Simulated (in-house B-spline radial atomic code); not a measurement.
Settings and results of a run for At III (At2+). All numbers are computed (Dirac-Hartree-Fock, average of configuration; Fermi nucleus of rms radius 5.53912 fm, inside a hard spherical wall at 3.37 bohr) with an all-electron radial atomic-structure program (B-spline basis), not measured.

Command:
```bash
python run_scf.py task.json out
```
Settings (nuclear radius in fm, mass in u):
```
Z                85
configuration    [Xe] 4f14 5d10 6s2 6p2 6d1
hamiltonian      dirac
method           hf
spin_polarised   False
nucleus          fermi
rms_radius       5.53912
atomic_mass      209.98715
speed_of_light   137.035999084
wall_radius      3.37
```

Output (hartree, bohr):
```
 radial grid: 60 intervals, B-splines of order 8, outer radius 3.37 bohr

 iter        energy (Eh)    residual
    1      -22905.895648    1.24e+00
    2      -22906.694548    1.30e-01
    3      -22906.952755    2.55e-02
    4      -22906.955647    1.12e-02
    5      -22906.955824    1.42e-03
    6      -22906.955839    6.03e-04
    7      -22906.955843    7.69e-05
    8      -22906.955843    7.16e-06
    9      -22906.955843    4.94e-07

 total energy                    -22906.95584
 kinetic                           27001.8452
 electron-nucleus                 -58222.5982
 electron-electron                  8313.7971

 first-order corrections (not in the total)
   Gaunt                            31.5181
   retardation                      -3.3391
   frequency dependence             -0.6755
   self-energy                      24.2766
   Uehling                          -5.4037
   Wichmann-Kroll                    0.2609

 orbital      occ     eigenvalue          <r>       <r^2>       <1/r>     <1/r^3>       r_max    small
 1s1/2      2.000     -3542.4946    0.0152882 0.000325271     107.136           -    0.009303  1.06e-01
 2s1/2      2.000      -648.2829    0.0635604   0.0048516     26.6752           -     0.05453  2.47e-02
 2p1/2      2.000      -622.3269     0.052032  0.00340424     26.5827           -     0.03971  2.47e-02
 2p3/2      4.000      -526.6447      0.06129  0.00457685     20.7911     26511.3     0.04773  2.15e-02
 3s1/2      2.000      -161.2720     0.165064   0.0313288     9.77923           -      0.1534  8.37e-03
 3p1/2      2.000      -149.5822     0.155943   0.0284435     9.67515           -      0.1428  8.30e-03
 3p3/2      4.000      -127.7552     0.172673   0.0346611     8.16172     6380.45      0.1588  7.38e-03
 3d3/2      4.000      -108.9396     0.149905   0.0263833     8.04323     1118.76      0.1232  7.24e-03
 3d5/2      6.000      -104.3897     0.154951    0.028062     7.71438     899.682      0.1275  6.99e-03
 4s1/2      2.000       -39.8445     0.362904    0.148704     4.15081           -      0.3439  2.90e-03
 4p1/2      2.000       -34.6804     0.363463    0.150347      4.0388           -      0.3413  2.80e-03
 4p3/2      4.000       -29.1596     0.396878    0.178978     3.53744     1603.92      0.3726  2.48e-03
 4d3/2      4.000       -20.7891     0.398951    0.183635     3.34139     258.975      0.3631  2.27e-03
 4d5/2      6.000       -19.7496      0.40971    0.193437      3.2269     203.493      0.3727  2.18e-03
 5s1/2      2.000        -8.2858      0.79707    0.710479     1.73574           -       0.741  7.94e-04
 5p1/2      2.000        -6.3597     0.844676     0.80254     1.61804           -      0.7725  7.09e-04
 5p3/2      4.000        -5.2417     0.926147    0.964834     1.43875     304.923      0.8434  6.05e-04
 4f5/2      6.000        -8.7829     0.413893    0.202971     2.90612       46.32      0.3265  1.81e-03
 4f7/2      8.000        -8.5377     0.419632    0.208516     2.86281     43.7853       0.331  1.78e-03
 5d3/2      4.000        -2.3967      1.09753     1.37522     1.19243     36.6201      0.9493  4.33e-04
 5d5/2      6.000        -2.2472      1.13322     1.46494     1.14836     27.9941      0.9781  4.06e-04
 6s1/2      2.000        -1.3404      1.77657     3.44941    0.720462           -       1.702  1.79e-04
 6p1/2      0.667        -0.8651      1.88765      3.8741    0.672476           -       1.863  1.64e-04
 6p3/2      1.333        -0.6542       1.9665     4.19238    0.640751     63.1306       1.994  1.59e-04
 6d3/2      0.400         0.2227      2.09363     4.78356    0.619278     11.4682       2.271  1.72e-04
 6d5/2      0.600         0.2725      2.09787      4.8156    0.621169     9.64844       2.295  1.76e-04
```

Time taken, with all properties: 0.91 s on 1 thread of Arm Neoverse V2 (shared host).

For the Dirac Hamiltonian the kinetic term is c α·p + (β - 1)c².
